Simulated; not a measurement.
Initial-state core-level shifts of neutral americium when its valence configuration changes from [Rn] 5f7 7s2. Calculated with a radial shooting solver on a logarithmic mesh with Libxc functionals: Dirac Kohn-Sham, BLYP, spin-unpolarised, spherical densities, finite nucleus; open shells fill j = l - 1/2 first; Fermi nuclear charge, rms radius 5.9048 fm. Shifts are changes of the shell-averaged eigenvalues in eV (positive: less bound); the change of the density at the nucleus, which sets a Mossbauer isomer shift, is in e/bohr^3, on a base of 7.885e+06.

| valence | 2p | 4s | 4f | 5s | density at nucleus |
|---|---|---|---|---|---|
| 5f7 7s1 7p1 | -1.116 | -1.108 | -1.107 | -1.110 | -141.9 |
| 5f6.5 6d0.5 7s2 | -2.007 | -2.145 | -2.155 | -2.133 | +67.7 |
| 5f7 7s0.5 7p1.5 | -1.628 | -1.616 | -1.615 | -1.619 | -221.6 |
| 5f6 6d1 7s2 | -4.151 | -4.445 | -4.467 | -4.407 | +141.1 |
| 5f7 7s1.5 7p0.5 | -0.577 | -0.572 | -0.572 | -0.573 | -67.9 |
| 5f7 6d1 7s1 | +0.503 | +0.484 | +0.484 | +0.496 | -172.7 |
| 5f7 6d2 | +0.746 | +0.714 | +0.715 | +0.738 | -328.7 |

Cost: 8 timed runs behind this took 0.23 to 0.52 s of wall time each (median 0.24 s), on one thread (processor not recorded).
